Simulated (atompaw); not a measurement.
# Logarithmic derivatives: B (Z = 5), PAW (atompaw)

boron, PAW, made with atompaw 4.2.0.5 (PBE, scalar-relativistic). Core none, reference 1s2 2s2 2p1. Waves: 1s (bound): rc 0.40 bohr; 2s (bound): rc 3.00 bohr; 2p (bound): rc 3.00 bohr; 2p channel at 1.85 Ry: rc 3.00 bohr; 3d channel at 0.45 Ry: rc 3.00 bohr; 3d channel at 2.15 Ry: rc 3.00 bohr. Local part: ultrasoft scheme with l = 3 at 1 Ry, radius 2.80 bohr. Core correction: none. Augmentation charge: besselshape compensation charge, radius 2.70 bohr; PAW radius 3.00 bohr; waves and projectors: custom polynom vanderbiltortho.

The phase is arctan(r·u′/u) with u = r·R(r), unwrapped; energies in Ry, scanned from -15 to 5 Ry. A pole is an energy at which the radial function vanishes at the test radius. The pseudo phase is shifted by a multiple of π to meet the all-electron one at the reference energy, and phase errors are pseudo minus all-electron; the curves can meet again beyond the range given. Levels narrower than the energy grid can be missing from the lists of poles.

```json
{"channel": "s", "radius (bohr)": "3.02", "reference energy (Ry)": "-0.69", "poles, all-electron": "-0.39, 3.73", "poles, pseudo": "-0.36", "unbroken range about the reference energy with phases within 0.05 rad": "-0.8 to 0.0", "phase error 1 Ry above the reference energy (rad)": "+0.080"}
{"channel": "p", "radius (bohr)": "3.02", "reference energy (Ry)": "-0.27", "poles, all-electron": "0.10, 3.53", "poles, pseudo": "0.10, 3.69", "unbroken range about the reference energy with phases within 0.05 rad": "below 4.6", "phase error 1 Ry above the reference energy (rad)": "+0.006"}
{"channel": "d", "radius (bohr)": "3.02", "reference energy (Ry)": "0.45", "poles, all-electron": "2.27", "poles, pseudo": "2.27", "unbroken range about the reference energy with phases within 0.05 rad": "below 4.0", "phase error 1 Ry above the reference energy (rad)": "+0.000"}
```

Phases in the d channel:

```
E (Ry)  all-electron  pseudo
-15.00         1.486   1.486
-14.04         1.483   1.484
-13.08         1.480   1.480
-12.12         1.477   1.477
-11.16         1.473   1.473
-10.20         1.469   1.469
 -9.24         1.464   1.464
 -8.28         1.458   1.458
 -7.32         1.451   1.451
 -6.36         1.443   1.443
 -5.40         1.432   1.433
 -4.44         1.419   1.419
 -3.48         1.401   1.401
 -2.52         1.375   1.375
 -1.56         1.332   1.332
 -0.60         1.242   1.242
  0.36         0.892   0.892
  1.32        -1.161  -1.160
  2.28        -1.573  -1.573
  3.24        -1.765  -1.762
  4.20        -2.677  -2.533
```

Timing: the atompaw run behind this took 0.95 s of wall time on one thread (processor not recorded).
